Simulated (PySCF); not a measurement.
**Calculated NMR parameters of CN[Si@H]1C[C@H](C)C1**

```
Formula                               : C5H13NSi
SMILES                                : CN[Si@H]1C[C@H](C)C1
InChI                                 : InChI=1S/C5H13NSi/c1-5-3-7(4-5)6-2/h5-7H,3-4H2,1-2H3/t5-,7-
Point group of the computed structure : C1
Degrees of unsaturation               : 1
Carbon signals                        : 4
Proton signals                        : 7
```

Molfile (atoms numbered from 1):
```
C5H13NSi
     RDKit          3D

 20 20  0  0  0  0  0  0  0  0999 V2000
    3.3791   -0.0111    0.0928 C   0  0  0  0  0  0  0  0  0  0  0  0
    2.1262    0.6390   -0.1985 N   0  0  0  0  0  0  0  0  0  0  0  0
    0.6293   -0.1854   -0.3450 Si  0  0  1  0  0  4  0  0  0  0  0  0
   -0.6354   -0.4489    1.0708 C   0  0  0  0  0  0  0  0  0  0  0  0
   -1.7155    0.2990    0.2564 C   0  0  2  0  0  0  0  0  0  0  0  0
   -2.7229   -0.6642   -0.3479 C   0  0  0  0  0  0  0  0  0  0  0  0
   -0.8250    0.9395   -0.8283 C   0  0  0  0  0  0  0  0  0  0  0  0
    4.2047    0.5477   -0.3522 H   0  0  0  0  0  0  0  0  0  0  0  0
    3.5638   -0.1055    1.1683 H   0  0  0  0  0  0  0  0  0  0  0  0
    3.3618   -1.0085   -0.3382 H   0  0  0  0  0  0  0  0  0  0  0  0
    2.1177    1.5956    0.1214 H   0  0  0  0  0  0  0  0  0  0  0  0
    0.8979   -1.3696   -1.1639 H   0  0  0  0  0  0  0  0  0  0  0  0
   -0.3937    0.0766    1.9945 H   0  0  0  0  0  0  0  0  0  0  0  0
   -0.9295   -1.4598    1.3448 H   0  0  0  0  0  0  0  0  0  0  0  0
   -2.2499    1.0438    0.8532 H   0  0  0  0  0  0  0  0  0  0  0  0
   -3.2968   -1.1636    0.4311 H   0  0  0  0  0  0  0  0  0  0  0  0
   -3.4186   -0.1366   -0.9984 H   0  0  0  0  0  0  0  0  0  0  0  0
   -2.2059   -1.4193   -0.9363 H   0  0  0  0  0  0  0  0  0  0  0  0
   -1.2331    0.8423   -1.8300 H   0  0  0  0  0  0  0  0  0  0  0  0
   -0.6596    1.9997   -0.6484 H   0  0  0  0  0  0  0  0  0  0  0  0
  1  2  1  0
  2  3  1  0
  3  4  1  0
  4  5  1  0
  5  6  1  0
  5  7  1  0
  7  3  1  0
  1  8  1  0
  1  9  1  0
  1 10  1  0
  2 11  1  0
  3 12  1  6
  4 13  1  0
  4 14  1  0
  5 15  1  1
  6 16  1  0
  6 17  1  0
  6 18  1  0
  7 19  1  0
  7 20  1  0
M  END
```

- GFN2-xTB structure
- GIAO PBE0/pcSseg-1 shieldings
- program: PySCF 2.14.0 with density-fitted response routines
- relativity neglected, one computed conformer, one averaged value for each set of equivalent atoms, no solvent model

δ = σ(ref) − σ, references computed at the same level: 1H, 13C, 29Si against TMS; 15N against NH3.

```tsv
carbon	δC, type	δH (multiplicity)	HMBC from (2–3 bonds)	span of the C tensor (ppm)
C1	33.2, CH3	2.86 (s)	H12	55
C4/C7	29.9, CH2	H13 1.72 (m); H14 1.02 (m)	H12, H15, H13/H20, H16/H17/H18, H14/H19	67
C5	24.7, CH	2.20 (m)	H12, H13/H20, H16/H17/H18, H14/H19	10
C6	29.4, CH3	1.08 (d)	H15, H13/H20, H14/H19	46
```

Other nuclei:
| atoms | nucleus | environment | δ (ppm) | σ (ppm) |
| --- | --- | --- | --- | --- |
| H12 | 1H | hydrogen on a silicon bonded to 2 C, N, in a 4-membered ring | 5.23 | 26.49 |
| H11 | 1H | hydrogen on a nitrogen bonded to C, Si | 0.34 | 31.38 |
| Si3 | 29Si | silicon bonded to 2 C, N, H, in a 4-membered ring | -5.7 | 354.9 |
| N2 | 15N | nitrogen bonded to C, Si, H | 34.4 | 233.3 |

Carbon types of the structure: 1 × CH, 2 × CH2, 2 × CH3, leaving 2 H on heteroatoms. δC 33.2: methyl carbon bonded to N; the inductive effect lowers its shielding. δC 29.4: methyl carbon; a saturated carbon with 1 carbon neighbour and no heteroatom attached. δC 24.7: sp3 CH in a ring; saturated and bonded to C and H only. δH 2.86: hydrogen on a methyl carbon bonded to N; its carbon carries N, which withdraws density. δH 0.34: hydrogen on a nitrogen bonded to C, Si; labile proton, position sensitive to the medium.

Exchangeable OH/NH protons stand at their gas-phase positions; hydrogen bonding in a real sample shifts them, mostly to higher δ. Shifts are as computed. Against solution values, carbons near 30 ppm lie about +3 ppm off and those near 130 ppm about +5 ppm. Of 1211 compounds with measured shifts, 218 miss one by over three times the rms of a fit or turn the order of signals round; such compounds aren't used in these exercises. Experimental scales use liquid or dissolved standards, which lie at an offset from isolated NH3 (liquid NH3: subtract about 20 ppm). Multiplicities follow the n + 1 count of equivalent neighbours, as no J values were calculated; m marks all less simple cases, F and P coupling included.

Timing: the PBE0/pcSseg-1 NMR shielding run behind this (20 atoms in its input) took 1.7 min on one thread of Intel Xeon at 2.5 GHz, with a peak memory of 0.84 GiB. The host was shared with other jobs, which can slow a run.
